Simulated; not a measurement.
`BC(=C)S` + NH₃ → `BN` + `C=CS`  (ligand exchange at a B–C bond)

Calculated with an electronic-structure code (gas phase, PBE0-D4/def2-TZVP geometries, no zero-point term in ΔE). CCSD(T)/CBS is the MP2 limit (def2-TZVPP, def2-QZVPP) plus CCSD(T) − MP2 in def2-TZVPP, frozen cores. This one scheme is used for every species. DFT in def2-TZVPP. Each species was taken in one conformer, which may not be the lowest.

```tsv
level	ΔE (kJ/mol)
PBE0-D4	-117.1
CCSD/CBS(def2)	-114.8
```

What does CCSD(T)/CBS give? (Estimate.)

Computed: -113.0 kJ/mol. The listed levels differ from it by -4.1, -1.8 kJ/mol.

Largest T1 diagnostic among the species: 0.012.

The D4 term adds +5.5 kJ/mol with B3LYP and +3.0 kJ/mol with PBE0; it sums over pairs of atoms, weighted by their polarisabilities, and B3LYP, whose exchange is more repulsive, gets the larger term. Leaving LDA and LC-ωPBE aside and taking each functional with its dispersion term where it has one, the values, not all of them listed here, spread over 11.8 kJ/mol, from CAM-B3LYP-D4 to revPBE-D4. LDA lies −5.8 kJ/mol from PBE without D4. In def2-TZVPP, CCSD(T) changes the Hartree–Fock value by +4.9 kJ/mol (the triples alone add +1.9 kJ/mol) and MP2 changes it by +6.3 kJ/mol.

B3LYP here is the variant with VWN-RPA as its local correlation; programs differ in this.

CCSD(T)/CBS has its own doubt, a few kJ/mol and more with outer-core shells, so smaller differences from it don't rank the levels.

Wall times of runs on species here (4 to 9 atoms): revPBE-D4/def2-TZVPP single point (4 runs), 0.55 to 2 s each; CAM-B3LYP-D4/def2-TZVPP single point (4 runs), 0.56 to 2.9 s each; CCSD(T)/def2-TZVPP single point (4 runs), 1.6 to 49 s each; CCSD(T)/def2-QZVPP single point (3 runs), 10 s to 5.6 min each. They ran on 2 to 4 threads of various AMD EPYC, Arm Neoverse and Intel Xeon processors (where recorded). Some hosts were shared, and the program was a development build.
